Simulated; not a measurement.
The numbers below are computed, except where a source is named.
Valence configurations of Bk3+ (all share [Rn]). Code: a radial shooting solver on a logarithmic mesh with Libxc functionals. Model: scalar-relativistic Kohn-Sham, PBE, spin-polarised, spherical densities, point nucleus; open shells are filled with parallel spins first (spin-orbit coupling, left out, can overturn this in heavy ions). Energies are relative to 5f8; eigenvalues in eV for spin up.

valence,E (eV),moment (Bohr magnetons),e(5f),e(6d),e(7p),e(7s)
5f8,0.000,6,-33.236,-,-,-
5f7 7s1,7.457,8,-39.891,-,-,-26.207
5f7.5 7s0.5,3.295,7,-36.515,-,-,-25.077
5f7 7p1,14.839,8,-41.330,-,-19.660,-
5f5 7s1 7p2,61.375,8,-56.096,-,-23.114,-31.784
5f7 6d1,6.853,8,-37.910,-25.611,-,-
5f5 6d2 7s1,39.138,8,-49.008,-30.351,-,-28.184
5f5 6d2 7p1,47.331,8,-50.434,-31.403,-20.764,-
5f6 7s2,24.781,6,-46.528,-,-,-27.720
5f5 6d2 7s0.5 7p0.5,43.230,8,-49.725,-30.884,-20.381,-28.579

NIST lists [Rn] 5f8 as the ground configuration; this level of theory agrees among the configurations tried. The energies are those of spherical high-spin densities, not of single terms.

Cost: 10 timed runs behind this took 0.4 to 0.44 s of wall time each (median 0.42 s), on one thread (processor not recorded).
